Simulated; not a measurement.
The numbers below are computed, except where a source is named.
Removal energies from the flerovium ion Fl4+, [Rn] 5f14 6d10, by Delta-SCF beside the eigenvalue of the level emptied. Code: a radial shooting solver on a logarithmic mesh with Libxc functionals. Model: scalar-relativistic Kohn-Sham, LDA (Slater exchange, Perdew-Wang correlation), spin-polarised, spherical densities, finite nucleus; Fermi nuclear charge, rms radius of each element as measured or else 0.836 A^(1/3) + 0.57 fm. Open shells are filled with parallel spins first.

\begin{tabular}{lrrr}
removed from & final configuration & Delta-SCF (eV) & -eigenvalue (eV) \\ \hline
6d & [Rn] 5f14 6d9 & 63.166 & 56.289 \\
6p & [Hg] 5f14 6p5 6d10 & 126.00 & 117.84 \\
5f & [Rn] 5f13 6d10 & 150.37 & 138.87 \\
6s & [Xe] 4f14 5d10 5f14 6s1 6p6 6d10 & 212.38 & 203.07 \\
\end{tabular}

Time and hardware: 5 timed runs behind this took 0.39 to 0.42 s of wall time each (median 0.4 s), on one thread (processor not recorded).
